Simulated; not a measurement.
Values are calculated unless marked as measured or tabulated.
Valence configurations of Pa II (all share [Rn]). Code: a radial shooting solver on a logarithmic mesh with Libxc functionals. Model: scalar-relativistic Kohn-Sham, LDA (Slater exchange, Perdew-Wang correlation), spin-polarised, spherical densities, point nucleus; open shells are filled with parallel spins first (spin-orbit coupling, left out, can overturn this in heavy ions). Energies are relative to 5f2 7s2; eigenvalues in eV for spin up.

valence,E (eV),moment (Bohr magnetons),e(5f),e(6d),e(7p),e(7s)
5f2 7s2,0.000,2,-10.115,-,-,-10.055
5f1 6d1 7s2,2.081,2,-13.146,-10.153,-,-10.715
5f2 6d0.5 7s1.5,0.342,3,-9.530,-8.762,-,-9.956
7s2 7p2,17.369,2,-,-,-8.505,-13.949
5f1 7s2 7p1,6.380,2,-15.816,-,-7.284,-12.067
5f2 7s1 7p1,3.565,4,-11.381,-,-6.809,-11.149
5f2 6d0.5 7s1 7p0.5,1.958,4,-10.156,-9.348,-6.297,-10.501
5f2 6d1 7s1,0.505,4,-8.936,-8.487,-,-9.819
5f2 7s1.5 7p0.5,1.889,3,-10.775,-,-6.383,-10.637
5f1.5 7s2 7p0.5,2.652,2,-12.907,-,-6.613,-11.082

NIST lists [Rn] 5f2 7s2 as the ground configuration; this level of theory agrees among the configurations tried. The energies are those of spherical high-spin densities, not of single terms.

Timing: 10 timed runs behind this took 0.43 to 0.7 s of wall time each (median 0.54 s), on one thread (processor not recorded).
